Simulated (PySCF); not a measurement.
The PySCF input:
```python
from pyscf import gto, scf

mol = gto.Mole()
mol.atom = '''
    O    -0.59065691   -0.01900468    0.25930853
    O     0.59065691    0.01900468   -0.25930853
    H    -1.28947104   -0.03417302   -0.46351846
    H     1.28947104    0.03417302    0.46351846
'''
mol.basis = 'def2-sv(p)'
mol.charge = 1
mol.spin = 1
mol.verbose = 4
mol.build()

mf = scf.UHF(mol)
mf = mf.density_fit(auxbasis='def2-universal-jkfit')
mf.kernel()
mf.analyze()
```

Problem. What does this run give for the <S^2>, nuclear repulsion energy?

Solution. 
```json
{
 "<S^2>": "0.767",
 "nuclear_repulsion_energy": "39.3282 Eh"
}
```

These values belong to the state on which the SCF converged, which isn't shown to be the lowest.
